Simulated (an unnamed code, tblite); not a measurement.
Isomers of B13 (doublet), found by a short tight-binding search and relaxed with PBE-D4/def2-SVP in the unnamed code.

The xTB rows come from tblite.

Other spin states were run for one of them alone.

A:

```xyz
13

B     1.7684    0.7126    1.7919
B     1.2691   -1.1747   -2.0213
B     2.3473   -0.7712   -0.9867
B     0.7518   -0.4079   -0.6240
B     0.4028    1.1727    2.3737
B    -1.8732   -0.6627   -1.6987
B    -0.3359   -0.9648   -1.9536
B     2.1589   -0.0234    0.4399
B    -0.9379   -0.0823   -0.3629
B    -2.1788    0.6823    0.8323
B    -1.0896    1.0931    1.8754
B     0.3431    0.3974    0.8625
B    -2.6261    0.0289   -0.5286
```

B:

```xyz
13

B    -1.4006   -0.7364    1.0473
B    -0.3707   -0.9328   -1.4639
B     1.3223   -0.5902    1.2767
B     0.7096    0.3413   -1.3256
B     0.8785    1.0381    1.2228
B    -0.7385   -1.7790   -0.1328
B    -0.1688   -0.0254    1.8895
B     1.7516    0.2913   -0.0124
B    -1.0185    0.6789   -1.5399
B     0.8498    1.7548   -0.2655
B    -0.1607    2.0109   -1.4610
B     0.0381   -1.6065    1.2993
B    -1.6922   -0.4452   -0.5346
```

Q: Estimate which lies lowest at each level, and how far above it the others are (eV).

A: 
```
              level     A     B
           GFN1-xTB  0.00  2.93
           GFN2-xTB  0.00  0.13
   PBE-D4/def2-TZVP  0.00  1.34
r2SCAN-D4/def2-TZVP  0.00  1.50
  PBE0-D4/def2-TZVP  0.00  1.44
```
Point groups (tolerance 0.1 Å): A C2v, B Cs. Lower isomers may exist.

Wall times with 13 atoms in the input: PBE-D4/def2-TZVP single point in the unnamed code (2 runs), 20 to 21 s each on 4 threads; r2SCAN-D4/def2-TZVP single point in the unnamed code (2 runs), 38 to 39 s each on 4 threads; PBE0-D4/def2-TZVP single point in the unnamed code (2 runs), 48 to 53 s each on 4 threads. They ran on Arm Neoverse V1. The hosts were shared with other jobs. The unnamed code was a development build.
